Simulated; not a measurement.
Species: F. Configuration: [He] 2s2 2p5. All-electron calculation, Dirac Kohn-Sham, PBE, spin-unpolarised, spherical densities, finite nucleus; open shells fill j = l - 1/2 first; Fermi nuclear charge, rms radius 2.8976 fm. Program: a radial shooting solver on a logarithmic mesh with Libxc functionals.

Unscreened Slater integrals over Kohn-Sham orbitals (cm^-1). Large and small components are both included.

integral           value
F0(2p3/2,2p3/2)   186660
F2(2p3/2,2p3/2)    81786
F0(2p3/2,2p1/2)   186880
G2(2p3/2,2p1/2)    81854
F0(2p3/2,2s1/2)   192360
G1(2p3/2,2s1/2)   115580
F0(2p3/2,1s1/2)   275260
G1(2p3/2,1s1/2)    28581
F0(2p1/2,2p1/2)   187100
F0(2p1/2,2s1/2)   192580
G1(2p1/2,2s1/2)   115690
F0(2p1/2,1s1/2)   275920
G1(2p1/2,1s1/2)    28712
F0(2s1/2,2s1/2)   199600
F0(2s1/2,1s1/2)   285350
G0(2s1/2,1s1/2)    20476
F0(1s1/2,1s1/2)  1173100

Time and hardware: the calculation behind this needed 0.03 s of wall time on one thread (processor not recorded).
